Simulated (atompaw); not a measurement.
Plane-wave convergence, PAW (atompaw) potential for H

hydrogen (H), PAW, made with atompaw 4.2.0.5 (PBEsol, non-relativistic). Core none, reference 1s1. Waves: 1s (bound): rc 1.65 bohr; 1s channel at 0.25 Ry: rc 1.65 bohr. Local part: troulliermartins scheme with l = 1 at 1 Ry, radius 1.50 bohr. Core correction: none. Augmentation charge: sinc compensation charge, radius 1.35 bohr; PAW radius 1.65 bohr; waves and projectors: custom rrkj gramschmidtortho.

The pseudo-atom Hamiltonian at the reference potential is diagonalised in spherical Bessel functions j_l(qr) that vanish at 20 bohr, with q² up to the cutoff. All-electron valence levels (Ry): 1s -0.4654.

Problem. How do the lowest levels (Ry) of each channel move with the cutoff, and are there ghosts?

Solution.

| cutoff (Ry) | s #1 | p #1 | d #1 | d #2 | f #1 | Σ f·Δε (mRy) |
| --- | --- | --- | --- | --- | --- | --- |
| 8 | -0.4526 | 0.0304 | 0.0769 | 0.1851 | 0.1189 | 12.8 |
| 10 | -0.4598 | 0.0304 | 0.0769 | 0.1851 | 0.1189 | 5.6 |
| 12 | -0.4633 | 0.0304 | 0.0769 | 0.1851 | 0.1189 | 2.1 |
| 15 | -0.4647 | 0.0304 | 0.0769 | 0.1851 | 0.1189 | 0.7 |
| 18 | -0.4653 | 0.0304 | 0.0769 | 0.1851 | 0.1189 | 0.1 |
| 21 | -0.4654 | 0.0304 | 0.0769 | 0.1851 | 0.1189 | 0.0 |
| 400 | -0.4654 | 0.0304 | 0.0769 | 0.1851 | 0.1189 | 0.0 |

Result: no extra level below or beside the all-electron valence levels (s, p, d, f tested); 10 mRy is reached at 10 Ry and 1 mRy at 15 Ry.

Timing: the atompaw run behind this took 0.19 s on one thread (processor not recorded).
